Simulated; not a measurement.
These are the eigenvalues of the occupied orbitals of an atom or ion with whole-number occupations (hartree). Method: Dirac Kohn-Sham, PBE, spin-unpolarised, spherical densities, point nucleus; computed with a radial shooting solver on a logarithmic mesh with Libxc functionals.

| orbital | eigenvalue |
|---|---|
| 1s1/2 | -4036.145 |
| 2s1/2 | -747.9471 |
| 2p1/2 | -720.5395 |
| 2p3/2 | -594.3101 |
| 3s1/2 | -187.7453 |
| 3p1/2 | -175.3384 |
| 3p3/2 | -146.4250 |
| 3d3/2 | -126.6962 |
| 3d5/2 | -120.7670 |
| 4s1/2 | -47.52906 |
| 4p1/2 | -41.98578 |
| 4p3/2 | -34.53424 |
| 4d3/2 | -25.68095 |
| 4d5/2 | -24.30361 |
| 4f5/2 | -12.69256 |
| 4f7/2 | -12.34143 |
| 5s1/2 | -10.80812 |
| 5p1/2 | -8.70097 |
| 5p3/2 | -6.99402 |
| 5d3/2 | -3.91837 |
| 5d5/2 | -3.66716 |
| 6s1/2 | -2.11464 |
| 6p1/2 | -1.50083 |
| 6p3/2 | -1.20197 |
| 7s1/2 | -0.46348 |
| 7d3/2 | -0.13542 |

Which element is it, and in what charge state? The configuration may be excited. Open shells, if any, fill j = l - 1/2 first.

Answer. Z = 90, thorium, charge +1: Th+ in [Rn] 7s2 7d1. The list shows which subshells hold electrons but not how many an open one holds; the 1s level, -4036.1 hartree, gives Z - s = 89.8 by -(Z - s)^2/2, which with screening and relativity narrows Z to a few neighbours, and the depths of the outer levels then fix element, charge and occupations together.

Timing: the run behind this took 0.2 s of wall time on one thread of Arm Neoverse V2. The host was shared, so the time is rough.
